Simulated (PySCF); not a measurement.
ClTl, charge +1, doublet, at the geometry of the source list (a state made from the parent by changing its charge; the spin is typed, not shown lowest) (core potentials on Tl).

PySCF was given this input:
```python
from pyscf import gto, scf, dft

mol = gto.M(
    atom='''
Tl   -0.79390000   -0.70110000   -0.74560000
Cl    0.79390000    0.70110000    0.74560000
''',
    basis='def2-tzvpp',
    ecp={'Tl': 'def2-tzvpp'},
    charge=1,
    spin=1,
    verbose=4,
)

mf = dft.UKS(mol)
mf.xc = 'b3lyp'
mf = mf.density_fit(auxbasis='def2-universal-jkfit')
mf.kernel()
mf.analyze()
```

Question: What nuclear repulsion energy does DF-B3LYP/def2-TZVPP (PySCF) give?

Answer: 72.9251 Eh

Question: Give the total energy at the level DF-B3LYP/def2-TZVPP.

Answer: -632.5220 Eh

Question: Give the number of basis functions at the level DF-B3LYP/def2-TZVPP.

Answer: 92

These values belong to the state on which the SCF converged, which isn't shown to be the lowest.
